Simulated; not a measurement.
Relaxation of C4H11Ge (intended: SMILES C[C](C)[CH2][GeH3]; reference geometry (rough xTB geometry)). Method: PBE/def2-TZVP, unrestricted as run.

Input:
```yaml
crystal:
  periodic: [false, false, false]
  atoms:
    - { symbol: C, position_ang: [-1.0821, 1.453, 0.03] }
    - { symbol: C, position_ang: [-0.7301, 0.0154, -0.098] }
    - { symbol: C, position_ang: [-1.3253, -0.9736, 0.8382] }
    - { symbol: C, position_ang: [0.3294, -0.4105, -1.0109] }
    - { symbol: Ge, position_ang: [2.1718, -0.199, -0.1932] }
    - { symbol: H, position_ang: [-2.1648, 1.5986, -0.0036] }
    - { symbol: H, position_ang: [-0.6287, 2.0367, -0.7693] }
    - { symbol: H, position_ang: [-0.7379, 1.8646, 0.9879] }
    - { symbol: H, position_ang: [-0.5602, -1.6608, 1.2111] }
    - { symbol: H, position_ang: [-2.0887, -1.5851, 0.3427] }
    - { symbol: H, position_ang: [-1.7964, -0.4789, 1.6858] }
    - { symbol: H, position_ang: [0.2263, -1.4639, -1.2761] }
    - { symbol: H, position_ang: [0.3365, 0.1807, -1.9278] }
    - { symbol: H, position_ang: [2.3369, -1.0496, 1.0307] }
    - { symbol: H, position_ang: [3.3175, -0.5417, -1.1089] }
    - { symbol: H, position_ang: [2.3959, 1.2142, 0.2614] }
basis:
  gaussian: { orbitals: def2-TZVP }
hamiltonian:
  xc: pbe
magnetization:
  spin_polarized: true
  initial_magnetization: 1
relax:
  f_tol: 0.004
  max_steps: 150
  escape_saddle: false
```

Output:

```
[...]
integrals: 0.20 GiB planned
1562 factors; their error is unknown
mean field: 1.56 GiB planned
mean field -60830.94566164 eV, -2235.4960203695 hartree, gradient 1.3e-5 eV, S^2 0.753709; 0 other end points of the search recorded, 0 dependent functions left out
the calculation of the forces begins
reference -60830.94571410 eV, -2235.4960222973 hartree; 34, 33 occupied and 204, 205 virtual orbitals, 1562 factors
relax step  32: F+E_penalty+E_count = -60830.94566164 eV  Δ(F+E_penalty+E_count) = +3.738e-4 eV  max|allowed force component| = 3.796e-2 eV/Å  Δτ_max = 0.0109 Å  (35 SCF iters, rejected (line search))
these checks for a lower state are left out or cut short: starts, cluster_reference, orbital_swaps, neighbouring_geometries, increment
integrals: 0.20 GiB planned
1562 factors; their error is unknown
mean field: 1.56 GiB planned
mean field -60830.94608847 eV, -2235.4960360549 hartree, gradient 1.3e-5 eV, S^2 0.753710; 0 other end points of the search recorded, 0 dependent functions left out
the calculation of the forces begins
reference -60830.94614093 eV, -2235.4960379829 hartree; 34, 33 occupied and 204, 205 virtual orbitals, 1562 factors
relax step  33: F+E_penalty+E_count = -60830.94608847 eV  Δ(F+E_penalty+E_count) = -5.306e-5 eV  max|allowed force component| = 2.763e-3 eV/Å  Δτ_max = 0.0052 Å  (35 SCF iters, accepted)
these checks for a lower state are left out or cut short: starts, cluster_reference, orbital_swaps, neighbouring_geometries, increment
integrals: 0.20 GiB planned
1562 factors; their error is unknown
mean field: 1.56 GiB planned
mean field -60830.94645852 eV, -2235.4960496540 hartree, gradient 1.4e-5 eV, S^2 0.753699; 0 other end points of the search recorded, 0 dependent functions left out
the calculation of the forces begins
reference -60830.94651085 eV, -2235.4960515774 hartree; 34, 33 occupied and 204, 205 virtual orbitals, 1562 factors
relax step  34: F+E_penalty+E_count = -60830.94645852 eV  Δ(F+E_penalty+E_count) = -3.701e-4 eV  max|allowed force component| = 1.708e-2 eV/Å  Δτ_max = 0.0488 Å  (33 SCF iters, accepted)
these checks for a lower state are left out or cut short: starts, cluster_reference, orbital_swaps, neighbouring_geometries, increment
integrals: 0.20 GiB planned
1562 factors; their error is unknown
mean field: 1.56 GiB planned
mean field evaluation 256: about -60830.9458 eV, gradient 3.8e-1 eV
mean field -60830.94623369 eV, -2235.4960413920 hartree, gradient 1.5e-5 eV, S^2 0.753689; 0 other end points of the search recorded, 0 dependent functions left out
the calculation of the forces begins
reference -60830.94628596 eV, -2235.4960433127 hartree; 34, 33 occupied and 204, 205 virtual orbitals, 1562 factors
relax step  35: F+E_penalty+E_count = -60830.94623369 eV  Δ(F+E_penalty+E_count) = +2.248e-4 eV  max|allowed force component| = 7.858e-2 eV/Å  Δτ_max = 0.0595 Å  (32 SCF iters, rejected (line search))
these checks for a lower state are left out or cut short: starts, cluster_reference, orbital_swaps, neighbouring_geometries, increment
integrals: 0.20 GiB planned
1562 factors; their error is unknown
mean field: 1.56 GiB planned
mean field -60830.94665409 eV, -2235.4960568412 hartree, gradient 1.3e-5 eV, S^2 0.753694; 0 other end points of the search recorded, 0 dependent functions left out
the calculation of the forces begins
reference -60830.94670638 eV, -2235.4960587628 hartree; 34, 33 occupied and 204, 205 virtual orbitals, 1562 factors
relax step  36: F+E_penalty+E_count = -60830.94665409 eV  Δ(F+E_penalty+E_count) = -1.956e-4 eV  max|allowed force component| = 1.824e-2 eV/Å  Δτ_max = 0.0284 Å  (33 SCF iters, accepted)
these checks for a lower state are left out or cut short: starts, cluster_reference, orbital_swaps, neighbouring_geometries, increment
integrals: 0.20 GiB planned
1562 factors; their error is unknown
mean field: 1.56 GiB planned
mean field -60830.94676582 eV, -2235.4960609471 hartree, gradient 1.3e-5 eV, S^2 0.753686; 0 other end points of the search recorded, 0 dependent functions left out
the calculation of the forces begins
reference -60830.94681807 eV, -2235.4960628673 hartree; 34, 33 occupied and 204, 205 virtual orbitals, 1562 factors
relax step  37: F+E_penalty+E_count = -60830.94676582 eV  Δ(F+E_penalty+E_count) = -1.117e-4 eV  max|allowed force component| = 2.726e-2 eV/Å  Δτ_max = 0.0366 Å  (33 SCF iters, accepted)
these checks for a lower state are left out or cut short: starts, cluster_reference, orbital_swaps, neighbouring_geometries, increment
integrals: 0.20 GiB planned
1562 factors; their error is unknown
mean field: 1.56 GiB planned
mean field -60830.94681340 eV, -2235.4960626957 hartree, gradient 1.3e-5 eV, S^2 0.753686; 0 other end points of the search recorded, 0 dependent functions left out
the calculation of the forces begins
reference -60830.94686564 eV, -2235.4960646154 hartree; 34, 33 occupied and 204, 205 virtual orbitals, 1562 factors
relax step  38: F+E_penalty+E_count = -60830.94681340 eV  Δ(F+E_penalty+E_count) = -4.758e-5 eV  max|allowed force component| = 1.569e-2 eV/Å  Δτ_max = 0.0081 Å  (34 SCF iters, accepted)
these checks for a lower state are left out or cut short: starts, cluster_reference, orbital_swaps, neighbouring_geometries, increment
integrals: 0.20 GiB planned
1562 factors; their error is unknown
mean field: 1.56 GiB planned
mean field evaluation 288: about -60830.9469 eV, gradient 1.3e-5 eV
mean field -60830.94685053 eV, -2235.4960640602 hartree, gradient 1.3e-5 eV, S^2 0.753686; 0 other end points of the search recorded, 0 dependent functions left out
the calculation of the forces begins
reference -60830.94690277 eV, -2235.4960659800 hartree; 34, 33 occupied and 204, 205 virtual orbitals, 1562 factors
relax step  39: F+E_penalty+E_count = -60830.94685053 eV  Δ(F+E_penalty+E_count) = -3.713e-5 eV  max|allowed force component| = 6.201e-3 eV/Å  Δτ_max = 0.0065 Å  (36 SCF iters, accepted)
these checks for a lower state are left out or cut short: starts, cluster_reference, orbital_swaps, neighbouring_geometries, increment
integrals: 0.20 GiB planned
1562 factors; their error is unknown
mean field: 1.57 GiB planned
mean field -60830.94686073 eV, -2235.4960644349 hartree, gradient 1.3e-5 eV, S^2 0.753683; 0 other end points of the search recorded, 0 dependent functions left out
the calculation of the forces begins
reference -60830.94691296 eV, -2235.4960663545 hartree; 34, 33 occupied and 204, 205 virtual orbitals, 1562 factors
relax step  40: F+E_penalty+E_count = -60830.94686073 eV  Δ(F+E_penalty+E_count) = -1.020e-5 eV  max|allowed force component| = 1.799e-3 eV/Å  Δτ_max = 0.0058 Å  (35 SCF iters, accepted)
integrals: 0.20 GiB planned
1562 factors; their error is unknown
mean field: 1.57 GiB planned
mean field evaluation 320: about -60830.9469 eV, gradient 7.3e-6 eV
mean field -60830.94686072 eV, -2235.4960644349 hartree, gradient 1.3e-5 eV, S^2 0.753683; 1 other end points of the search recorded, 0 dependent functions left out
the calculation of the forces begins
reference -60830.94691296 eV, -2235.4960663544 hartree; 34, 33 occupied and 204, 205 virtual orbitals, 1562 factors
Total energy: -60830.94691296 eV, -2235.4960663544 hartree
Atom 0 at    -1.146390     1.448773     0.014955 Å, force    -0.000044     0.001063     0.001482 eV/Å
Atom 1 at    -0.638358     0.046098     0.028663 Å, force    -0.001799    -0.000058     0.000351 eV/Å
Atom 2 at    -1.279678    -0.962609     0.921444 Å, force     0.000087     0.000431     0.001732 eV/Å
Atom 3 at     0.363427    -0.385077    -0.970749 Å, force     0.001594    -0.000155    -0.000444 eV/Å
Atom 4 at     2.230441    -0.215027    -0.244219 Å, force    -0.001602     0.000669    -0.000072 eV/Å
Atom 5 at    -2.052271     1.558449    -0.619189 Å, force    -0.000453    -0.000696    -0.000798 eV/Å
Atom 6 at    -0.400534     2.153424    -0.384849 Å, force     0.000666    -0.000615    -0.000151 eV/Å
Atom 7 at    -1.434017     1.792411     1.021771 Å, force    -0.000215    -0.000170     0.000285 eV/Å
Atom 8 at    -0.619161    -1.822720     1.112951 Å, force     0.000419     0.000414    -0.000616 eV/Å
Atom 9 at    -2.212592    -1.376123     0.481558 Å, force    -0.000119     0.000192    -0.000619 eV/Å
Atom 10 at    -1.565221    -0.529501     1.893738 Å, force    -0.000104     0.000089    -0.000156 eV/Å
Atom 11 at     0.249070    -1.441562    -1.260540 Å, force    -0.000127    -0.000599    -0.000515 eV/Å
Atom 12 at     0.340929     0.225020    -1.887566 Å, force     0.000588    -0.000085    -0.000006 eV/Å
Atom 13 at     2.365905    -1.089753     1.027800 Å, force     0.000434    -0.000592    -0.000594 eV/Å
Atom 14 at     3.302449    -0.663486    -1.278825 Å, force     0.000258    -0.000004     0.000663 eV/Å
Atom 15 at     2.496101     1.261782     0.143059 Å, force     0.000417     0.000116    -0.000545 eV/Å
Dipole moment:    -0.178000    -0.014711    -0.065225 e Å
```

Vibrations at the relaxed geometry, end of the output:

```
Atom 9 at    -2.212592    -1.376124     0.481558 Å, force    -0.000058     0.000210    -0.000652 eV/Å
Atom 10 at    -1.565221    -0.529501     1.893738 Å, force    -0.000147     0.000191    -0.000323 eV/Å
Atom 11 at     0.249070    -1.441562    -1.260540 Å, force    -0.000097    -0.000720    -0.000512 eV/Å
Atom 12 at     0.340929     0.225020    -1.887566 Å, force     0.000654    -0.000085     0.000178 eV/Å
Atom 13 at     2.365905    -1.089753     1.027800 Å, force     0.000476    -0.000519    -0.000529 eV/Å
Atom 14 at     3.302449    -0.663486    -1.278825 Å, force     0.000214    -0.000031     0.000636 eV/Å
Atom 15 at     2.496101     1.261782     0.143059 Å, force     0.000405     0.000066    -0.000499 eV/Å
Dipole moment:    -0.178005    -0.014712    -0.065229 e Å
Vibrations: 56.11 75.37 96.68 108.95 120.89 251.25 359.20 363.62 450.25 465.23 593.66 763.48 785.26 787.08 848.48 849.37 913.47 953.00 975.09 998.21 1059.79 1090.20 1265.91 1291.13 1342.36 1358.13 1401.40 1414.54 1421.63 1425.71 1442.45 2032.60 2073.13 2080.53 2863.08 2867.73 2957.18 2968.31 2969.07 3015.42 3020.03 3020.16 cm⁻¹, zero-point energy 3.421664 eV
```

Outcome: the intended bonds are there; minimum. Another start of this set ends 0.42 kcal/mol lower at this level (same bonds; that end against this one: another conformation or arrangement; Cs). <S²> = 0.75. Bonds are judged by distance (1.2 times the sum of covalent radii, 1.32 for bridging hydrogen, 1.5 where pieces are held stiffly; atoms across a flat four-ring of two O, N, S or halogen bridges, and doubly bridged s-block atoms, are not joined).
